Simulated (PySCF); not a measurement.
A PySCF script (with the pyscf-properties extension) for the NMR shieldings of `C=[C]1CC[CH2][Ge@@H]1[Cl]`, C5H9ClGe, on a GFN2-xTB geometry:

```python
import basis_set_exchange as bse
import numpy as np
from pyscf import gto, dft
from pyscf.prop import nmr

atoms = """
C     1.861815   -1.496309    0.232027
C     0.878766   -0.642750    0.005004
C    -0.489130   -1.016597   -0.490841
C    -1.527516   -0.109711    0.179344
C    -1.128218    1.355588   -0.002825
Ge    0.851289    1.317230    0.268162
Cl    1.899795    2.367658   -1.243330
H     1.751836   -2.559055    0.067447
H     2.824815   -1.165902    0.587065
H    -0.709442   -2.068882   -0.304495
H    -0.520648   -0.848866   -1.572537
H    -2.519700   -0.296609   -0.236380
H    -1.560103   -0.347966    1.245153
H    -1.674580    2.002748    0.680074
H    -1.350214    1.684925   -1.019340
H     1.403634    1.833442    1.594060
"""
names = dict.fromkeys(["C", "Ge", "Cl", "H"], "pcSseg-1")
basis = {el: gto.basis.parse(bse.get_basis(n, elements=[el], fmt="nwchem")) for el, n in names.items()}
mol = gto.M(atom=atoms, basis=basis, charge=0, verbose=0)
mf = dft.RKS(mol, xc="PBE0")
mf.grids.level = 2
mf.grids.alignment = dft.numint.BLKSIZE   # the property module wants whole blocks of grid points
mf.conv_tol = 1e-9
mf.kernel()

calc = nmr.RKS(mf)   # GIAO
C = mf.mo_coeff
Co = C[:, mf.mo_occ > 0]
resp = mf.gen_response(singlet=True, hermi=2)
def vind(x):   # induced exchange potential for any number of trial vectors
    d = np.einsum("pi,xij,qj->xpq", C, 2 * x.reshape(-1, C.shape[1], Co.shape[1]), Co, optimize=True)
    return np.einsum("xpq,pi,qj->xij", resp(d - d.transpose(0, 2, 1)), C, Co, optimize=True).ravel()
mo1, _ = nmr.rhf.solve_mo1(calc, with_cphf=vind)
sigma = calc.kernel(mo1)
for i, s in enumerate(sigma):   # ppm
    w = np.linalg.eigvalsh((s + s.T) / 2)
    print("%2d %-2s iso %8.1f  s11 %8.1f  s22 %8.1f  s33 %8.1f" % (i, mol.atom_pure_symbol(i), w.mean(), *w))
```

**Question.** Give the expected output.

**Answer.** 
```
 0 C  iso     55.6  s11    -57.5  s22     69.0  s33    155.3
 1 C  iso     25.5  s11    -79.4  s22      7.2  s33    148.6
 2 C  iso    144.1  s11    126.3  s22    147.2  s33    158.8
 3 C  iso    156.9  s11    138.4  s22    161.8  s33    170.6
 4 C  iso    162.5  s11    146.0  s22    162.8  s33    178.7
 5 Ge iso   1303.4  s11   1184.3  s22   1335.2  s33   1390.7
 6 Cl iso    985.5  s11    948.4  s22    992.0  s33   1016.1
 7 H  iso     25.3  s11     22.1  s22     24.0  s33     29.9
 8 H  iso     25.8  s11     22.0  s22     23.6  s33     31.8
 9 H  iso     29.3  s11     24.8  s22     27.8  s33     35.3
10 H  iso     29.3  s11     26.2  s22     27.0  s33     34.8
11 H  iso     29.5  s11     23.8  s22     27.4  s33     37.4
12 H  iso     30.5  s11     25.7  s22     28.4  s33     37.4
13 H  iso     29.9  s11     24.8  s22     27.8  s33     37.2
14 H  iso     30.5  s11     25.2  s22     29.2  s33     37.1
15 H  iso     25.7  s11     18.6  s22     21.1  s33     37.4
```

These numbers come from an equivalent density-fitted implementation of the same equations, which agrees with the script to about 0.01 ppm for H and up to a few tenths of a ppm for heavy atoms, so last digits may differ.

Relativistic effects, spin–orbit coupling among them, are left out; they matter for Ge and for the light atoms bonded to it.

Size and cost of the density-fitted run: 195 basis functions, 41 s wall time on 1 thread of an Arm Neoverse V2, shared host; peak memory 0.81 GiB.
